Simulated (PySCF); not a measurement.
Cost against size for one kind of job: PySCF 2.14.0, PBE0-D3(BJ)/def2-SVP geometry optimisation, gas phase, def2 core potentials past Kr; work: geometry optimisation from a GFN2-xTB start shaken at random. Hardware: one thread, Arm Neoverse V2 (aarch64), shared host. Other jobs ran on the host; a repeat could differ by tens of per cent or more. Peak memory is the resident size of the whole Python process, interpreter and libraries included.

```
          species (SMILES)  atoms  electrons  basis functions  SCF cycles  gradient evaluations  wall time  peak memory
               F[BH][BiH2]      6        100               69          85                    14          ?            ?
                CC#CCB(F)F     12         52              123          59                     9          ?            ?
[CH2]=[Nb]([Br])([Br])[Br]      7        154              151          94                    12          ?            ?
    C[As](C)(C)->[Cu][NH2]     17         98              174          81                    11    3.4 min     0.78 GiB
     C=C[Si]1(O[SiH3])CCC1     20         78              180         113                    16    4.1 min     0.88 GiB
```

Task: Estimate the withheld figures.

Result: `F[BH][BiH2]`: 23 s, 0.31 GiB; `CC#CCB(F)F`: 44 s, 0.51 GiB; `[CH2]=[Nb]([Br])([Br])[Br]`: 3.5 min, 0.73 GiB.

Task: With all rows, how does the wall time grow with the number of basis functions N?

Result: A straight line through log(time) against log(N) has slope 2.6 between N = 69 and 180, and the rows scatter about it by a factor of about 1.6 (standard error of the fit). This is a fit to these rows, whose iteration counts differ, not the method's formal scaling.

Task: Which species took longest, and how many times the shortest run?

Result: `C=C[Si]1(O[SiH3])CCC1`, at 4.1 min: about 11 times the shortest (23 s).
